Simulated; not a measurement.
`[NH]=[Mo](=[NH])([NH2])[Cl]` + CH₄ → `[CH3][Mo](=[NH])(=[NH])[Cl]` + NH₃  (formal exchange of groups at a Mo–N bond)

Program: an electronic-structure code. Geometries: PBE0-D4/def2-TZVP. ΔE: electronic, gas phase. CCSD(T)/CBS is the MP2 limit (def2-TZVPP, def2-QZVPP) plus CCSD(T) − MP2 in def2-TZVPP, frozen cores. This one scheme is used for every species. DFT in def2-TZVPP. def2 core potentials past Kr. For Mo outer-core shells are correlated without core-valence functions, which leaves a few kJ/mol of doubt a bond. Each species was taken in one conformer, which may not be the lowest.

| level | ΔE (kJ/mol) |
| --- | --- |
| PBE-D4 | 82.0 |
| LC-ωPBE | 81.4 |
| MP2/def2-TZVPP | 76.1 |
| CCSD(T)/def2-TZVPP | 74.9 |

What does CCSD(T)/CBS give? (Best estimate.)

The program gave: +73.8 kJ/mol. The listed levels differ from it by 8.2, 7.6, 2.3, 1.1 kJ/mol.

What do rigid-rotor, harmonic-oscillator terms from PBE0-D4/def2-TZVP frequencies (298.15 K, 1 bar) make of the CCSD(T)/CBS value? (An estimate is asked.)

Computed: ΔZPE = -0.6 kJ/mol, ΔH = +74.1 kJ/mol, ΔS = 15 J/(mol·K), ΔG = +69.7 kJ/mol.

Largest T1 diagnostic among the species: 0.021, so the coupled-cluster value is less sure than usual.

From PBE to PBE0 (25 % exact exchange), in def2-TZVPP and without D4, ΔE moves by −3.2 kJ/mol. Leaving LDA and LC-ωPBE aside and taking each functional with its dispersion term where it has one, the values, not all of them listed here, spread over 10.3 kJ/mol, from PBE-QIDH to BLYP-D4. LDA lies +3.9 kJ/mol from PBE without D4. At CCSD(T), def2-SVP lies +14.3 kJ/mol from the extrapolated value and def2-TZVPP +1.1 kJ/mol.

CCSD(T)/CBS has its own doubt, a few kJ/mol and more with outer-core shells, so smaller differences from it don't rank the levels.

Wall times of runs on species here (4 to 10 atoms): BLYP-D4/def2-TZVPP single point (4 runs), 0.25 to 2.2 s each; PBE-D4/def2-TZVPP single point (4 runs), 0.3 to 2.5 s each; PBE0-D4/def2-TZVP relaxation (4 runs), 0.85 to 23 s each; PBE0-D4/def2-TZVP vibrational analysis (4 runs), 1.7 s to 1.9 min each. They ran on 2 to 4 threads of AMD EPYC 7R13 or Intel Xeon 6975P-C (where recorded). Some hosts were shared, and the program was a development build.
